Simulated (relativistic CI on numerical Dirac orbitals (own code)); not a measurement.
## Ac76+: q coefficients and field-shift factors

Method of calculation: Dirac-Coulomb-Breit CI, KLI orbitals optimised for each configuration, derivatives by finite differences, unscaled Slater integrals, QED left out (own radial code, finite nucleus).

Configurations in the expansion (outside the closed core [Ne]): 3s2 3p, 3s2 3d, 3s 3p2, 3p3, 3s 3p 3d, 3p 3d2, 3s 3d2, 3p2 3d. Levels of other configurations are missing.

With x = (α/α₀)² − 1 an excitation energy changes as ω = ω₀ + qx; K = 2q/ω₀ is the relative enhancement. Terms are leading LS components, so labels can repeat. The field-shift factor is F = δν/δ⟨r²⟩ for the transition from the lowest level.

Lowest level 3s2 3p 2P°_1/2.

```tsv
Level	ω₀ (cm⁻¹)	q (cm⁻¹)	K	F (GHz/fm²)
3s 3p2 4P_1/2	1923947	711300	0.739	-32000
3s2 3p 2P°_3/2	7206272	9.838e+06	2.73	-4040
3s 3p2 4P_3/2	8797264	1.047e+07	2.38	-35100
3s 3p2 2D_5/2	8992504	1.05e+07	2.33	-35400
3s 3p2 2D_3/2	9160493	1.034e+07	2.26	-25900
3s 3p2 2P_1/2	9310497	1.053e+07	2.26	-35800
3s2 3d 2D_3/2	9668654	1.023e+07	2.12	-14300
3s 3p 3d 4F°_3/2	10936579	1.068e+07	1.95	-39100
3s2 3d 2D_5/2	11067978	1.164e+07	2.1	-4190
3p3 2P°_3/2	11129625	1.101e+07	1.98	-55700
3s 3p 3d 4F°_5/2	11150480	1.066e+07	1.91	-35600
3s 3p 3d 4D°_1/2	11440437	1.074e+07	1.88	-35500
3s 3p 3d 4D°_3/2	11563389	1.091e+07	1.89	-42900
```

At this charge energies of transitions that change n are usually good to better than 1 %, and those within a shell (Δn = 0) to a few per cent.
